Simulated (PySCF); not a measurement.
**How the electrostatic solvation energy scales with the dielectric constant**

System: C$_{2}$H$_{4}$BNO$_{3}$ (SMILES COB(O)N=C=O), singlet, at a GFN2-xTB geometry. Level: PBE0/6-31G (PySCF). Sums are taken with unrounded values, so a last digit can differ.

IEF-PCM at a fixed geometry gives E(solvent) - E(gas) = -7.20 kcal/mol in dimethylsulfoxide (ε = 46.826). Other solvents: acetonitrile (ε = 35.688), chloroform (ε = 4.7113), n-hexane (ε = 1.8819).

### Question
Estimate the other solvents by scaling with f(ε) = (ε - 1)/(2ε + 1) (Onsager, for a dipole).

### Answer
f = 0.4842 for dimethylsulfoxide; each estimate is -7.20 × f(ε)/0.4842.
| solvent | f(ε) | estimate (kcal/mol) | IEF-PCM run (kcal/mol) |
|---|---|---|---|
| acetonitrile | 0.4793 | -7.13 | -7.12 |
| chloroform | 0.3561 | -5.29 | -5.21 |
| n-hexane | 0.1851 | -2.75 | -2.66 |
The scaling leaves out higher multipoles, the cavity's shape and the solute's polarisation. Cavity and dispersion terms are in neither column.
